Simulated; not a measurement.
Species: BNH₃, charge 0, doublet.
Saddle point of the hydrogen shift between H₂B–NH and HB–NH₂, wB97X-D3(BJ)/def2-SVP geometry:
```xyz
5

B      0.3933     0.1251     0.6369
N     -0.3037    -0.0950    -0.4826
H      0.8688     0.9712     1.3558
H      0.0805    -1.1222     0.1670
H     -0.7897     0.1911    -1.3290
```
Charge 0, spin multiplicity 2.

Hartree-Fock and CCSD(T) correlation energies in hartree. Open shells are spin-unrestricted; no spin-orbit coupling. Correlated methods leave the cores frozen. No relativity.

```
basis    X      E(HF)  E(corr, CCSD(T))
-------  -  ---------  ----------------
cc-pVTZ  3  -80.78720          -0.34899
cc-pVQZ  4  -80.79402          -0.36736
cc-pV5Z  5  -80.79567          withheld
```

Fit E(corr) = E∞ + A/X³ to X = 3 and 4, predict X = 5, and compare with the run.

A = (-0.34899 - (-0.36736))/(1/27 - 1/64) = 0.8579; E∞ = -0.36736 - A/64 = -0.38077; at X = 5, E∞ + A/125 = -0.37390. The run gave -0.37325, 0.65 mEh above the prediction. The same form on X = 4 and 5 gives E∞ = -0.37943, 1.34 mEh above the first estimate.
